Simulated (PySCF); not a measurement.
Spin states and ions at one geometry of ThO2(N2)4

PySCF 2.14.0, RKS r2SCAN, Th Stuttgart RSC 1997 with ECP60, O def2-SVP, N def2-SVP; non-relativistic Hamiltonian with scalar-relativistic core potentials where named; density fitting; no spin-orbit coupling; singlets restricted, open shells unrestricted. The geometry is relaxed for charge 0, singlet, vacuum:

```xyz
11

Th    0.0000    0.0000    0.0000
O     0.0000    0.0000    1.9193
O     0.0000    0.0000   -1.9193
N     2.8314    0.0000    0.0000
N     3.9358    0.0000    0.0000
N     0.0000    2.8314    0.0000
N     0.0000    3.9358    0.0000
N    -2.8314    0.0000    0.0000
N    -3.9358    0.0000    0.0000
N     0.0000   -2.8314    0.0000
N     0.0000   -3.9358    0.0000
```

Energies count from the relaxed state; an electron taken off or put on is at rest in vacuum. Charges and spins are Mulliken's.

Q: Order these states by energy, lowest first.
A. charge 0, singlet, vacuum
B. charge -1, doublet, vacuum
C. charge 0, triplet, vacuum
D. charge +1, doublet, vacuum

A: B (-1.48 eV), A (0.00 eV), C (1.27 eV), D (7.09 eV).

Q: How do charge and spin on the first atom follow?

A: 
```
                     state  spin squared  charge on Th1 (e)  spin on Th1 (e)  dipole about the centre of mass (D)
 charge 0, singlet, vacuum          0.00               0.65             0.00                                 0.00
 charge 0, triplet, vacuum          2.01               0.85             0.78                                 0.00
charge +1, doublet, vacuum          0.75               1.25             0.30                                 0.00
charge -1, doublet, vacuum          0.75               0.32             0.29                                 0.00
```

With an electron taken off (doublet) the charges change, summed by element, by Th +0.61 e, O +0.19 e, N +0.20 e. The vertical ionisation energy is 7.09 eV, against −ε(HOMO) = 4.40 eV of the relaxed state. The level lies 2.7 eV too high, as is usual for semilocal functionals and global hybrids, which keep a self-interaction error.

With an electron put on (doublet) the charges change, summed by element, by Th -0.32 e, O -0.07 e, N -0.61 e. The vertical electron affinity is 1.48 eV, against −ε(LUMO) = 3.52 eV of the relaxed state. The basis has no diffuse functions, which an added electron needs. The added electron's level lies above zero.

Open shells may have lower solutions than those found.

No frequency check is given that shows the relaxed geometry to be a minimum. The gap of the closed shell is small, and it wasn't tested for a lower spin-broken solution at this geometry.

Run times: 5 timed runs behind this (inputs of 11 atoms) took 28 s to 2.4 min of wall time each (median 44 s), on 4 threads of Arm Neoverse V2. The hosts were shared with other jobs, which can slow a run.
